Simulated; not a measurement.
All numbers were calculated with an electronic-structure code.

A structure relaxed at PBE0-D4/def2-TZVP, charge 0, multiplicity 1:

Cartesian coordinates in Å:
```
C 1.303 -0.657 0.808
C 0.852 0.546 0.051
C -0.348 0.728 -0.486
C -1.524 -0.180 -0.480
Br -0.681 2.363 -1.412
H 1.615 -0.376 1.819
H 0.534 -1.423 0.894
H 2.176 -1.106 0.323
H 1.584 1.339 -0.064
H -1.822 -0.431 -1.502
H -2.381 0.303 -0.004
H -1.308 -1.105 0.054
```

(1) Give its formula and SMILES.

(2) Point group (tolerance 0.08 Å, 0.16 Å for H)?

(3) Summarise the bond lengths by kind.

## Answers

(1) C4H7Br, `C/C=C(\C)Br`.

(2) Cs.

(3) 3 × C–C 1.327 to 1.491 Å; 7 × C–H 1.085 to 1.094 Å; 1 × Br–C 1.908 Å.

Wall-clock time of a run on this molecule (12 atoms): PBE0-D4/def2-TZVP relaxation, 26 s. It ran on 4 threads of Arm Neoverse V1. The host was shared with other jobs. The program was a development build.
